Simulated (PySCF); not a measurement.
Isomers of C4H7N3, one GFN2-xTB conformer each. Single-point energies are computed at PBE0/pcSseg-1 (PySCF, gas phase, no added dispersion term), electronic only.

```
      SMILES  GFN2-xTB relative energy (kcal/mol)
   Cc1cnnn1C                                  3.6
 Cc1cnn(C)n1                                  0.0
   CCn1nccn1                                  2.5
Cc1nn[nH]c1C                                  6.0
```

Conformers: `[CH3:1][CH2:2][n:3]1[n:4][cH:5][cH:6][n:7]1` with C1–C2–N3–N4 -89°.

Q: What does PBE0/pcSseg-1 give for the same structures?

A: 
```csv
SMILES,PBE0/pcSseg-1 E (Eh),PBE0/pcSseg-1 (kcal/mol),GFN2-xTB (kcal/mol),point group
Cc1cnn(C)n1,-320.45943,0.0,0.0,–
Cc1nn[nH]c1C,-320.45709,1.5,6.0,Cs
CCn1nccn1,-320.45606,2.1,2.5,Cs
Cc1cnnn1C,-320.45055,5.6,3.6,Cs
```

Both levels put the same isomer lowest; measured from each level's own lowest isomer, the values differ by up to 4.5 kcal/mol (Cc1nn[nH]c1C: 6.0 against 1.5). Neighbours under 2.5 kcal/mol apart (Cc1cnn(C)n1 and Cc1nn[nH]c1C; Cc1nn[nH]c1C and CCn1nccn1) can change places with a better method, another conformer or zero-point energy.

Q: Which frontier levels, dipoles and rotational constants go with these structures?

A: 
```csv
SMILES,"HOMO (eV, PBE0/pcSseg-1)",LUMO (eV),dipole (D),"A, B, C (MHz)"
Cc1cnn(C)n1,-7.20,0.16,0.37,"7119, 2178, 1703"
Cc1nn[nH]c1C,-6.96,0.13,4.87,"3580, 3465, 1800"
CCn1nccn1,-7.58,0.04,0.63,"7043, 2115, 1850"
Cc1cnnn1C,-7.20,0.26,5.18,"4034, 3373, 1880"
```

Run times: 4 timed runs behind this (PBE0/pcSseg-1 NMR shielding; inputs of 14 atoms) took 15 to 47 s of wall time each, on one thread of Arm Neoverse V2 or Intel Xeon Platinum 8488C (where recorded). Some hosts were shared with other jobs.
